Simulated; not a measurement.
Total energies of MnN hexadecafluorophthalocyanine (MnC₃₂N₉F₁₆) from the program at r2SCAN-D4/def2-SVP, gas phase (1 Eh = 27.2114 eV = 2625.5 kJ/mol). The reference geometry is relaxed at PBE-D4/def2-SVP.

```json
{"state": "charge 0 singlet", "geometry": "reference", "energy (Eh)": "-4456.54848"}
{"state": "charge 1 doublet", "geometry": "reference", "energy (Eh)": "-4456.28928"}
{"state": "charge -1 doublet", "geometry": "reference", "energy (Eh)": "-4456.65590"}
{"state": "charge 0 triplet", "geometry": "relaxed at PBE-D4/def2-SVP", "energy (Eh)": "-4456.50848"}
{"state": "free F atom (doublet)", "geometry": "–", "energy (Eh)": "-99.59877"}
{"state": "free C atom (triplet)", "geometry": "–", "energy (Eh)": "-37.78739"}
{"state": "free N atom (quartet)", "geometry": "–", "energy (Eh)": "-54.51540"}
{"state": "free Mn atom (sextet)", "geometry": "–", "energy (Eh)": "-1150.79006"}
```

Single mean-field runs in def2-SVP are fitted with def2-universal-jkfit.

Q: Work out the vertical ionisation energy to the doublet.

A: E(charge 1 doublet) − E(charge 0 singlet) = -4456.28928 − (-4456.54848) = 0.25920 Eh = 7.05 eV. For comparison, −ε of the highest occupied level is 5.70 eV at this level, 1.35 eV less.

Q: Work out the vertical electron affinity, to the doublet.

A: E(charge 0 singlet) − E(charge -1 doublet) = -4456.54848 − (-4456.65590) = 0.10742 Eh = 2.92 eV. The basis lacks diffuse functions, which makes affinities too small.

Q: Give the fundamental gap IE − EA, the Mulliken electronegativity (IE + EA)/2 and the hardness (IE − EA)/2.

A: From the values in Eh: IE − EA = 0.25920 − 0.10742 = 0.15178 Eh = 4.13 eV; (IE + EA)/2 = 4.99 eV; (IE − EA)/2 = 2.07 eV. The HOMO–LUMO gap of the same run is 1.37 eV, 2.76 eV smaller than the fundamental gap.

Q: Which of the charge 0 states is lowest, and how far above it are the others?

A: The singlet. triplet: -4456.50848 − (-4456.54848) = 0.04000 Eh = 105.0 kJ/mol.

Q: What is the binding energy per atom against free atoms?

A: Atoms: 16 × (-99.59877) + 32 × (-37.78739) + 9 × (-54.51540) + 1 × (-1150.79006) = -4444.20546 Eh. Binding: -4444.20546 − (-4456.54848) = 12.34302 Eh = 335.87 eV, or 5.79 eV for each of 58 atoms (no zero-point energy, no counterpoise term).

Timing: 4 timed runs behind this (r2SCAN-D4/def2-SVP single point; inputs of 58 atoms) needed 18 to 28 s of wall time each, on one NVIDIA H100 GPU, with 4 threads of AMD EPYC 7R13. Launch command: `dft run in.yaml --threads 4 --pin off --events-out ev --progress --plain --max-ram 46080MiB --backend cuda --devices 0, --max-vram 37GiB`. The hosts and some GPUs were shared, and the program was a development build.
